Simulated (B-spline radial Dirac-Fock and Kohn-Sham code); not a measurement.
# Binding energies of Sg⁹³⁺

System: the Sg⁹³⁺ ion, [Ne] 3s2 3p1 (predicted ground configuration); nuclear rms radius 5.9666 fm (A = 269).

Input file task.json (cfg lists n, l and occupation; rrms is the nuclear radius in fm):

```json
{"items": [{
  "Z": 106,
  "q": 93,
  "cfg": [[1, 0, 2], [2, 0, 2], [2, 1, 6], [3, 0, 2], [3, 1, 1]],
  "A": 269,
  "rrms": 5.9666,
  "do": ["binding"]
}]}
```

Launch: `python xray_run.py task.json out`

These are calculated numbers from a radial atomic solver; the model is Dirac-Fock ΔSCF + Breit + QED. Correlation energy is missing from these numbers. Energies are counted from the vacuum level.

All terms are in eV, carry their sign (relaxation lowers the binding energy) and add up to the binding energy; ⟨r⟩ is the mean radius of the orbital in the initial state.

| subshell | −ε (Koopmans) | relaxation | Gaunt | retardation | self-energy | vacuum polarisation | binding energy | ⟨r⟩ (bohr) |
| --- | --- | --- | --- | --- | --- | --- | --- | --- |
| K (1s) | 176359.3 | -39.41 | -847.06 | 74.38 | -629.64 | 198.33 | 175115.9 | 0.011 |
| L1 (2s) | 42812.8 | -6.16 | -108.65 | 8.35 | -118.01 | 36.83 | 42625.2 | 0.044 |
| L2 (2p1/2) | 41912.5 | -10.14 | -181.63 | 11.37 | -21.93 | 7.63 | 41717.8 | 0.035 |
| L3 (2p3/2) | 33741.0 | -5.37 | -98.63 | 26.00 | -12.23 | -0.77 | 33650.0 | 0.047 |
| M1 (3s) | 17161.0 | -0.52 | -29.27 | 3.29 | -31.51 | 10.04 | 17113.1 | 0.111 |
| M2,3 (3p) | 15376.1 | -0.48 | -32.47 | 6.90 | -5.46 | 0.68 | 15345.3 | 0.120 |

For the deepest level, K (1s), the Breit terms make up -0.441 % of the binding energy, QED -0.246 % and orbital relaxation -0.023 %.

Going to the tabulated ground configuration of the next ion removes an electron from M2,3 (3p), computed at 15345.3 eV. NIST lists 16800 ± 400 eV as the ionisation energy of this species (theoretical), +1454.73 eV from the computed value. Where a p, d or f shell is open in either ion the computed value averages over both j values and all terms, while the table refers to the lowest levels; that difference holds spin-orbit splitting (largest in heavy or highly charged ions), term energies where several electrons share open shells, and correlation, and it can reach 10 % or more.
